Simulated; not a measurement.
Isolated molecules relaxed with PBE0-D4/def2-TZVP; ΔE leaves out vibrations. CBS: MP2 limit from def2 TZ/QZ plus the TZ coupled-cluster correction, frozen cores. DFT in def2-TZVPP. B3LYP here is the variant with VWN-RPA as its local correlation; programs differ in this. def2 core potentials past Kr. For Se, Zr outer-core shells are correlated without core-valence functions, which leaves a few kJ/mol of doubt a bond. Scalar relativity is left out up to krypton. Each species was taken in one conformer, which may not be the lowest.

Consider the redistribution: `CO[SiH](F)[Se]C` + `C#[C][Zr]([OH])([F])[O]C` → `C[O][Zr]([OH])([F])[Se]C` + `C#C[SiH](F)OC`.

```
             level  ΔE (kJ/mol)  difference from CCSD(T)/CBS
            PBE-D4        -43.4                          4.2
           PBE0-D4        -44.9                          2.7
           ωB97X-V        -43.4                          4.2
           ωB97M-V        -44.1                          3.5
            B2PLYP        -48.6                         -1.0
               PBE        -42.7                          4.9
              PBE0        -44.1                          3.5
             B3LYP        -46.1                          1.5
    MP2/def2-TZVPP        -51.1                         -3.5
SCS-MP2/def2-TZVPP        -48.9                         -1.3
   CCSD/def2-TZVPP        -46.9                          0.7
    MP2/def2-QZVPP        -50.9                         -3.3
SCS-MP2/def2-QZVPP        -48.8                         -1.2
      HF/CBS(def2)        -45.1                          2.5
     MP2/CBS(def2)        -50.7                         -3.1
    CCSD/CBS(def2)        -46.5                          1.1
       CCSD(T)/CBS        -47.6                            0
```

Largest T1 diagnostic among the species: 0.017.

CCSD(T)/CBS has its own doubt, a few kJ/mol and more with outer-core shells, so smaller differences from it don't rank the levels.

Wall-clock times of runs on species here (11 to 14 atoms): PBE-D4/def2-TZVPP single point (4 runs), 2.6 to 4.5 s each on 2 to 4 threads, plus one NVIDIA H100 GPU for 3 of the runs; PBE0-D4/def2-TZVP vibrational analysis (3 runs), 2 to 3.2 min each on 2 to 4 threads, plus one NVIDIA H100 GPU for 2 of the runs. They ran on AMD EPYC 7R13 or Arm Neoverse V1 (where recorded). Some hosts and some GPUs were shared, and the program was a development build.
